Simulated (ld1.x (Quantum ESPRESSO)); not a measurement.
# Ba (Z = 56): RRKJ pseudisation with PBE, scalar-relativistic reference atom.

barium, norm-conserving RRKJ (Kleinman–Bylander form), made with ld1.x (Quantum ESPRESSO) 7.5 (PBE, scalar-relativistic). Core [Kr] 4d10, reference 5s2 5p6 5d0 6s1 6p0 (charge +1). Waves: 5s (bound): rc 2.85 bohr; 5p (bound): rc 2.60 bohr; 5d (bound, empty): rc 2.35 bohr. Local part: all-electron potential smoothed inside 1.95 bohr (lloc = -1). Core correction: a·sin(br)/r model core inside 2.25 bohr. rho0 = 0.005.

Occupied shells without a wave of their own: 6s. They enter only through the test configuration that unscreens the potential, and ld1.x also counts them in the model core charge.

All-electron outer shells of the reference configuration (PBE, scalar-relativistic, ld1.x):

```csv
shell,level (eV),outermost node (bohr),outermost maximum (bohr)
4d,-95.40,0.32,0.70
5s,-39.34,0.80,1.47
5p,-24.36,0.86,1.67
6s,-7.58,1.95,3.86
5d,-7.07,1.00,2.40
6p,-4.99,2.32,4.83
```

**Question.** Estimate the cutoffs (Ry, on a coarse ladder) from which the occupation-weighted sum of valence levels, in a spherical-Bessel basis at the reference potential, stays within 10 and 1 mRy of its value at 400 Ry.

**Answer.** 18 Ry and 30 Ry.

**Question.** What does a ghost test show?

**Answer.** No extra level below or beside the all-electron valence levels (s, p, d, f tested).

**Question.** Tests: 5s2 5p6 5d0 6s2 6p0; 5s2 5p6 5d0 6s0 6p0; 5s2 5p6 5d0 6s1.5 6p0; 5s2 5p6 5d0 6s0 6p1; 5s2 5p6 5d0 6s1 6p1; 5s2 5p6 5d0 6s0 6p2; 5s2 5p5 5d0 6s2 6p0. Which has the largest error in its energy relative to the reference configuration, and how large is it?

**Answer.** 5s2 5p5 5d0 6s2 6p0, with +351 meV (all-electron minus pseudo) on +17.92 eV.

ld1.x takes every shell without a wave as core, so the model core holds the 6s electrons as well and exchange and correlation see them twice. This cancels in the reference configuration, but the file is broken for other ones, and its errors say nothing about a proper core correction.

The run behind this took 4.5 s of wall time on one thread (processor not recorded).
